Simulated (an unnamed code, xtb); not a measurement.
Species: ScO2, net charge 0, doublet state. The spin state was set by rule; other spins were not relaxed. SMILES: [Sc](=[O])=[O]

Atoms: Sc1, O2, O3. Bonds: Sc1-O2, Sc1-O3.

Optimised bond lengths (Å) and angles (degrees) at several levels: GFN-FF with xtb; GFN1-xTB with xtb; r2SCAN/def2-TZVP with the unnamed code.

```csv
coordinate,GFN-FF,GFN1-xTB,r2SCAN/def2-TZVP
Sc1-O2,1.626,1.745,1.766
O2-Sc1-O3,179.9,127.8,131.9
```
